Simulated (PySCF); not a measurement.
# Spin-rotation constants: `C#C[C@]1(F)C#[N+][AlH2-][CH2]1`, C5H5AlFN

Molfile (atoms numbered from 1):
```
C5H5AlFN
     RDKit          3D

 13 13  0  0  0  0  0  0  0  0999 V2000
   -2.2733   -0.0418   -3.4702 C   0  0  0  0  0  0  0  0  0  0  0  0
   -2.3322    0.0142   -2.2763 C   0  0  0  0  0  0  0  0  0  0  0  0
   -2.4041    0.0183   -0.8264 C   0  0  2  0  0  0  0  0  0  0  0  0
   -3.2445   -0.9873   -0.3839 F   0  0  0  0  0  0  0  0  0  0  0  0
   -2.7923    1.3356   -0.3620 C   0  0  0  0  0  0  0  0  0  0  0  0
   -2.6877    2.4204    0.0359 N   0  0  0  0  0  0  0  0  0  0  0  0
   -0.7178    2.0017    0.4345 Al  0  0  0  0  0  4  0  0  0  0  0  0
   -1.0181    0.0156   -0.1438 C   0  0  0  0  0  0  0  0  0  0  0  0
   -2.2051   -0.0803   -4.5168 H   0  0  0  0  0  0  0  0  0  0  0  0
   -0.0629    2.9547   -0.5842 H   0  0  0  0  0  0  0  0  0  0  0  0
   -0.6833    2.2231    1.9587 H   0  0  0  0  0  0  0  0  0  0  0  0
   -0.3205   -0.5476   -0.7735 H   0  0  0  0  0  0  0  0  0  0  0  0
   -1.1382   -0.5685    0.7837 H   0  0  0  0  0  0  0  0  0  0  0  0
  1  2  3  0
  2  3  1  0
  3  4  1  1
  3  5  1  0
  5  6  3  0
  6  7  1  0
  7  8  1  0
  8  3  1  0
  1  9  1  0
  7 10  1  0
  7 11  1  0
  8 12  1  0
  8 13  1  0
M  CHG  2   6   1   7  -1
M  END
```

Method: GIAO BHandHLYP/pcSseg-1 magnetisability, rotational g tensor and spin-rotation constants, non-relativistic, gas phase in PySCF 2.14.0. Geometry: GFN2-xTB.

(1) Give the nuclear spin-rotation constants along the inertial axes (H = +C I·J) beside the isotropic shieldings.

(2) How do the rotational constants and the g tensor change when H9, H10, H11, H12, H13 are replaced by deuterium?

Results:

(1) Rotational constants 2.8495, 1.3175, 1.2127 GHz. A star marks the isotopologue with that one atom substituted, in its own axes.
```tsv
atom	isotope	Caa (kHz)	Cbb (kHz)	Ccc (kHz)	mean (kHz)	σ (ppm)
F4	19F	2.216	0.751	1.158	1.375	337.5
N6	14N	0.340	0.195	0.228	0.254	-19.3
Al7	27Al	1.706	0.431	0.775	0.970	461.8
H9	1H	-0.150	-0.049	-0.144	-0.114	29.1
H10	1H	-0.214	0.029	-0.097	-0.094	28.0
H11	1H	-0.027	-0.059	-0.095	-0.060	28.0
H12	1H	-0.222	-0.129	-0.014	-0.122	29.5
H13	1H	-0.314	0.013	-0.111	-0.138	29.7
C1	13C*	0.630	0.257	0.405	0.430	95.4
C2	13C*	0.529	0.203	0.435	0.389	108.3
C3	13C*	0.719	0.245	0.299	0.421	109.0
C5	13C*	0.254	0.628	0.510	0.464	44.8
C8	13C*	0.526	0.211	0.180	0.305	154.0
```
For the geometry as given, no vibrational averaging.

(2) Constants 2.5792, 1.2137, 1.1129 GHz; g -0.0306, -0.0158, -0.0167, against -0.0333, -0.0174, -0.0182 before.

Timing: the PySCF run behind this (13 atoms in its input) took 35 s of wall time on one thread of Arm Neoverse V1, with a peak memory of 0.77 GiB. The host was shared with other jobs, which can slow a run.
